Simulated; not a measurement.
Caution, from a PySCF single point (B3LYP-D3(BJ)/def2-TZVPD) at this geometry: the highest occupied level lies above zero, so the state may not be bound. This triplet lies 0.12 eV above the relaxed singlet at the level frozen-core CCSD(T)/aug-cc-pVDZ // B3LYP-D3(BJ)/def2-TZVPD (unnamed code); other levels give the other order.

Species: CH2BO2, SMILES `O=C[B-]O` (triplet; the order of the spin states depends on the level; O–C–B–O torsion 0°, C–B–O–H torsion 0°) (charge -1, multiplicity 3).

### Question
Give a relaxed geometry from the unnamed code with B3LYP-D3(BJ)/def2-TZVPD.

### Answer
One answer among several that fit: the end point of this relaxation, one of several conformers (outside a Z-matrix the atoms follow the SMILES, hydrogens last).
Z-matrix (Å, degrees):
```
C
O 1 1.2873
H 1 1.1084 2 118.02
B 1 1.5185 3 122.11 2 -180.00
O 4 1.3894 1 121.10 3 179.99
H 5 0.9758 4 104.93 1 0.00
```
